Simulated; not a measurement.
All-electron atom: Sm in [Xe] 4f5 6s2 6p1 (not the ground configuration).

All-electron calculation, scalar-relativistic Kohn-Sham, SCAN, spin-unpolarised, spherical densities, finite nucleus; meta-GGA in the generalised Kohn-Sham scheme; Fermi nuclear charge, rms radius 5.0819 fm. Program: a radial shooting solver on a logarithmic mesh with Libxc functionals.

Energy parts (eV):
| part | energy |
|---|---|
| total | -283760.32 |
| kinetic | 303307.58 |
| electron-nucleus | -690161.50 |
| Hartree | 109510.96 |
| exchange-correlation | -6417.35 |

Orbitals (lengths in bohr, moments of r in powers of bohr):
orbital  occ.  eigenvalue (eV)   <1/r>      <r^2>
1s          2        -46753.66   68.81  0.0007050
2s          2        -7670.149   15.95    0.01110
2p          6        -6839.007   14.95   0.008919
3s          2        -1698.433   5.844    0.07401
3p          6        -1436.656   5.501    0.07422
3d         10        -1082.718   5.212    0.06280
4s          2        -349.5148   2.446     0.3772
4p          6        -262.8755   2.254     0.4255
4d         10        -141.0813   1.981     0.5178
5s          2         -51.1901  0.9563      2.148
5p          6         -29.7467  0.8160      2.904
4f          5         -10.9757   1.429      1.101
6s          2          -5.4138  0.3200      17.37
6p          1          -2.1786  0.2470      28.90

The highest occupied level is 6p at -2.179 eV. The density falls to 0.001 e/bohr^3 at r = 5.62 bohr. Summed over all electrons, <r^2> = 100.7 bohr^2, which gives a Langevin (diamagnetic) susceptibility term of -79.7 x 10^-6 cm^3/mol. The electron density at the nucleus is 5.566e+05 e/bohr^3 (large components only).

The calculation behind this took 0.24 s on one thread (processor not recorded).
